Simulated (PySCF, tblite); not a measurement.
Isomers of C11H7P, one GFN2-xTB conformer each. Single-point energies are computed at PBE0/pcSseg-1 (PySCF, gas phase, no added dispersion term), electronic only.

```csv
SMILES,GFN2-xTB relative energy (kJ/mol)
C#Cc1ccpc2ccccc12,0.0
C#Cc1cpcc2ccccc12,2.5
```

**Question.** What does PBE0/pcSseg-1 give for the same structures?

**Answer.** 
| SMILES | PBE0/pcSseg-1 E (Eh) | PBE0/pcSseg-1 (kJ/mol) | GFN2-xTB (kJ/mol) | point group |
| --- | --- | --- | --- | --- |
| C#Cc1ccpc2ccccc12 | -763.96276 | 0.0 | 0.0 | Cs |
| C#Cc1cpcc2ccccc12 | -763.96100 | 4.6 | 2.5 | Cs |

Both levels put the same isomer lowest. Neighbours about 10 kJ/mol apart or less (C#Cc1ccpc2ccccc12 and C#Cc1cpcc2ccccc12) can change places with a better method, another conformer or zero-point energy.

**Question.** Which frontier levels, dipoles and rotational constants go with these structures?

**Answer.** 
```csv
SMILES,"HOMO (eV, PBE0/pcSseg-1)",LUMO (eV),dipole (D),"A, B, C (MHz)"
C#Cc1ccpc2ccccc12,-6.35,-2.33,1.31,"1098, 927.8, 503.0"
C#Cc1cpcc2ccccc12,-6.55,-2.17,1.97,"1090, 892.2, 490.6"
```

**Question.** What happens when harmonic zero-point energies from GFN2-xTB frequencies are added?

**Answer.** 
```csv
SMILES,ZPE (kJ/mol),electronic (kJ/mol),with ZPE (kJ/mol)
C#Cc1ccpc2ccccc12,356.2,0.0,0.0
C#Cc1cpcc2ccccc12,356.1,4.6,4.5
```

The zero-point energies span 0.1 kJ/mol. The order is unchanged.

Wall time of the runs with 19 atoms in the input: PBE0/pcSseg-1 NMR shielding in PySCF (2 runs), 55 to 62 s each. They ran on one thread of Arm Neoverse V1 or Arm Neoverse V2. Each time covers all that its run computed. The hosts were shared, so the times are rough.
